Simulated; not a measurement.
The numbers below are computed, except where a source is named.
Species: Pu. Configuration: [Rn] 5f6 7s2 (the NIST ground configuration).

Level of theory: scalar-relativistic Kohn-Sham, PBE, spin-polarised, spherical densities, finite nucleus; open shells are filled with parallel spins first (spin-orbit coupling, left out, can overturn this in heavy ions); Fermi nuclear charge, rms radius 5.8948 fm (a radial shooting solver on a logarithmic mesh with Libxc functionals).

Energy parts (eV):
total: -804078.10
kinetic: 952881.54
electron-nucleus: -2042259.65
Hartree: 298655.23
exchange-correlation: -13355.22

Orbitals (lengths in bohr, moments of r in powers of bohr):
| orbital | occ. | eigenvalue (eV) | <r> | <r^4> |
|---|---|---|---|---|
| 1s up | 1 | -122173.8 | 0.01323 | 1.747e-07 |
| 1s down | 1 | -122173.8 | 0.01323 | 1.747e-07 |
| 2s up | 1 | -23033.58 | 0.05549 | 0.00002367 |
| 2s down | 1 | -23033.57 | 0.05549 | 0.00002367 |
| 2p up | 3 | -19004.69 | 0.05199 | 0.00002199 |
| 2p down | 3 | -19004.68 | 0.05199 | 0.00002199 |
| 3s up | 1 | -5855.037 | 0.1432 | 0.0008334 |
| 3s down | 1 | -5854.474 | 0.1432 | 0.0008333 |
| 3p up | 3 | -4741.824 | 0.1479 | 0.001009 |
| 3p down | 3 | -4741.235 | 0.1479 | 0.001009 |
| 3d up | 5 | -3804.118 | 0.1347 | 0.0007813 |
| 3d down | 5 | -3803.660 | 0.1347 | 0.0007811 |
| 4s up | 1 | -1508.989 | 0.3094 | 0.01665 |
| 4s down | 1 | -1508.625 | 0.3094 | 0.01665 |
| 4p up | 3 | -1145.401 | 0.3340 | 0.02334 |
| 4p down | 3 | -1145.101 | 0.3340 | 0.02333 |
| 4d up | 5 | -789.3380 | 0.3462 | 0.02915 |
| 4d down | 5 | -789.0082 | 0.3462 | 0.02911 |
| 4f up | 7 | -416.0606 | 0.3405 | 0.03245 |
| 4f down | 7 | -415.5252 | 0.3404 | 0.03235 |
| 5s up | 1 | -336.8434 | 0.6403 | 0.2937 |
| 5s down | 1 | -335.0146 | 0.6388 | 0.2908 |
| 5p up | 3 | -223.5124 | 0.7221 | 0.4880 |
| 5p down | 3 | -221.0702 | 0.7198 | 0.4821 |
| 5d up | 5 | -106.7940 | 0.8450 | 0.9936 |
| 5d down | 5 | -103.7288 | 0.8419 | 0.9832 |
| 5f up | 6 | -2.9590 | 1.408 | 18.20 |
| 6s up | 1 | -49.9388 | 1.414 | 7.202 |
| 6s down | 1 | -46.7069 | 1.427 | 7.536 |
| 6p up | 3 | -23.2133 | 1.767 | 18.87 |
| 6p down | 3 | -20.7506 | 1.804 | 20.97 |
| 7s up | 1 | -4.0014 | 4.072 | 561.1 |
| 7s down | 1 | -3.5632 | 4.270 | 686.3 |

The highest occupied level is 5f up at -2.959 eV. Summed over all electrons, <r^2> = 98.14 bohr^2, which gives a Langevin (diamagnetic) susceptibility term of -77.7 x 10^-6 cm^3/mol. The spin density at the nucleus is 3.16 e/bohr^3 (1s 0.09, 2s -1.71, 3s -14.29, 4s 13.93, 5s -59.80, 6s 43.84, 7s 21.10). The density falls to 0.001 e/bohr^3 at r = 5.23 bohr. For comparison, the ionisation energy in NIST's Atomic Spectra Database is 6.026 eV (measured). In exact Kohn-Sham theory the highest level is minus the ionisation energy, but local and semilocal functionals leave it too shallow, through self-interaction and a potential that decays too fast; potentials with the right tail come closer. Spin moment in Bohr magnetons: 6.

Timing: the calculation behind this took 0.36 s of wall time on one thread (processor not recorded).
